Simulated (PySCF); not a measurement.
The aim was a calculation of C₂H₆In, charge +1, singlet, geometry from GFN2-xTB (such geometries of metal compounds can be far from the true shape) (core potentials on In) with MN15/def2-SV(P) (PySCF).

PySCF was given this input:
```python
from pyscf import gto, scf, dft

mol = gto.M(
    atom='''
In    0.00000000    0.00000000    0.00000000
Cc     1.76799887    0.26458391   -1.43355759
H     2.41242023   -0.60590237   -1.30508096
H     2.27064356    1.18959701   -1.14854782
H     1.35310159    0.31962734   -2.44071297
C    -1.76799887   -0.26458391    1.43355759
H    -2.25762428   -1.20072172    1.16255120
H    -2.42355682    0.59505423    1.28934408
H    -1.35498428   -0.29765450    2.44244647
''',
    basis='def2-sv(p)',
    ecp={'In': 'def2-sv(p)'},
    charge=1,
    spin=0,
    verbose=5,
)

mf = dft.RKS(mol)
mf.xc = 'mn15'
mf.kernel()
mf.analyze()
```

It wrote (shortened):

```
Traceback (most recent call last):
  File "input.py", line 3, in <module>
  File "site-packages/pyscf/gto/mole.py", line 119, in M
  File "site-packages/pyscf/gto/mole.py", line 2558, in build
  File "site-packages/pyscf/gto/mole.py", line 394, in format_atom
  File "site-packages/pyscf/gto/mole.py", line 394, in <listcomp>
  File "site-packages/pyscf/gto/mole.py", line 373, in str2atm
  File "site-packages/pyscf/data/elements.py", line 1218, in _atom_symbol
RuntimeError: Unsupported atom symbol CC
```

Q: Find the mistake and give the fix.

A: The element symbol of atom 2 was typed as Cc. The program stops before any SCF cycle: `RuntimeError: Unsupported atom symbol CC`. Mend: type C.
```diff
     atom='''
-In    0.00000000    0.00000000    0.00000000
-Cc     1.76799887    0.26458391   -1.43355759
-H     2.41242023   -0.60590237   -1.30508096
-H     2.27064356    1.18959701   -1.14854782
-H     1.35310159    0.31962734   -2.44071297
-C    -1.76799887   -0.26458391    1.43355759
-H    -2.25762428   -1.20072172    1.16255120
-H    -2.42355682    0.59505423    1.28934408
-H    -1.35498428   -0.29765450    2.44244647
+In    0.000000    0.000000    0.000000
+C     1.767999    0.264584   -1.433558
+H     2.412420   -0.605902   -1.305081
+H     2.270644    1.189597   -1.148548
+H     1.353102    0.319627   -2.440713
+C    -1.767999   -0.264584    1.433558
+H    -2.257624   -1.200722    1.162551
+H    -2.423557    0.595054    1.289344
+H    -1.354984   -0.297654    2.442446
 ''',
```
The mended run converges to -269.06362 Eh.
